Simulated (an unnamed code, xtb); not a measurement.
One start relaxed at several levels (xtb for GFN2-xTB, else the unnamed code in def2-TZVP; the unnamed code runs restricted): Ge3Se, start arrangement: centred triangle, atoms in the order Ge-Se-Ge-Ge.

```xyz
4

Ge     0.0000     0.0000     0.0000
Se    -0.1328     1.8516    -1.6996
Ge    -2.0034    -0.5502     1.4207
Ge     2.1362    -1.3013     0.2789
```
Charge 0, spin multiplicity 1.

Saddle points are followed down their imaginary modes. Bonds are judged by distance (1.2 times the sum of covalent radii, 1.32 for bridging hydrogen, 1.5 where pieces are held stiffly; atoms across a flat four-ring of two O, N, S or halogen bridges, and doubly bridged s-block atoms, are not joined).

```
level              first stationary point  lowering from it (kcal/mol)                                                                                                              final structure  point group  Ge–Ge bonds (Å)  Ge–Se bonds (Å)  lowest mode (cm⁻¹)  rough cost (core-s, shared machine)
-----------  ----------------------------  ---------------------------  ---------------------------------------------------------------------------------------------------------------------------  -----------  ---------------  ---------------  ------------------  -----------------------------------
GFN2-xTB     first-order saddle, 82i cm⁻¹                         20.7  three-dimensional, 5 bonds (2 Ge with 2 neighbours, 1 Ge with 3 neighbours, 1 Se with 3 neighbours) [Ge]1=[Ge]2[Ge]=[Se@]12           Cs            2.410   2.386 to 2.712                  98                                    -
PBE0-D3(BJ)       not tested (no Hessian)                            -              planar, 5 bonds (2 Ge with 2 neighbours, 1 Ge with 3 neighbours, 1 Se with 3 neighbours) [Ge]1=[Ge]2[Ge]=[Se]12          C2v            2.350   2.536 to 2.689                   -                                  500
```

Both levels first stopped at a planar structure, like the start; GFN2-xTB left the plane only when its imaginary mode was followed. The PBE0-D3(BJ) run kept the C2v symmetry of the start and may also have ended on a saddle, so the rows do not show that the two levels disagree on the shape of the minimum.

The multiplicity was held at 1; other spin states were not compared, and one may lie lower.
